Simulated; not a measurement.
Consider the formal exchange of groups at the Se–C bond: `B[Se]CF` + `C=O` → `B[Se]C=O` + `CF`.

Calculated with an electronic-structure code (gas phase, PBE0-D4/def2-TZVP geometries, no zero-point term in ΔE). CBS: MP2 limit from def2 TZ/QZ plus the TZ coupled-cluster correction, frozen cores. This one scheme is used for every species. DFT in def2-TZVPP. HSE06 is defined as in plane-wave codes. For Se outer-core shells are correlated without core-valence functions, which leaves a few kJ/mol of doubt a bond. Scalar relativity is left out up to krypton. Each species was taken in one conformer, which may not be the lowest.

```csv
level,ΔE (kJ/mol)
revPBE-D4,-51.0
HSE06-D4,-47.0
BHLYP-D4,-41.8
ωB97X-V,-39.2
ωB97M-V,-39.7
HSE06,-47.1
HF/def2-SVP,-35.0
MP2/def2-TZVPP,-43.6
```

Task: What does CCSD(T)/CBS give? (Estimate.)

Result: the program gave: -41.0 kJ/mol. The listed levels differ from it by -10.0, -6.0, -0.8, 1.8, 1.3, -6.1, 6.0, -2.6 kJ/mol.

Largest T1 diagnostic among the species: 0.016.

From PBE to PBE0 (25 % exact exchange), in def2-TZVPP and without D4, ΔE moves by +4.9 kJ/mol. In def2-TZVPP, CCSD(T) changes the Hartree–Fock value by −5.2 kJ/mol (the triples alone add −2.9 kJ/mol) and MP2 changes it by −8.6 kJ/mol.

CCSD(T)/CBS has its own doubt, a few kJ/mol and more with outer-core shells, so smaller differences from it don't rank the levels.

Wall-clock times of runs on species here (4 to 8 atoms): HSE06-D4/def2-TZVPP single point (2 runs), 0.45 to 0.65 s each; PBE0-D4/def2-TZVP vibrational analysis (4 runs), 4 s to 2.4 min each. They ran on 2 threads of Arm Neoverse V1 (where recorded). Some hosts were shared, so the times are rough. The program was a development build.
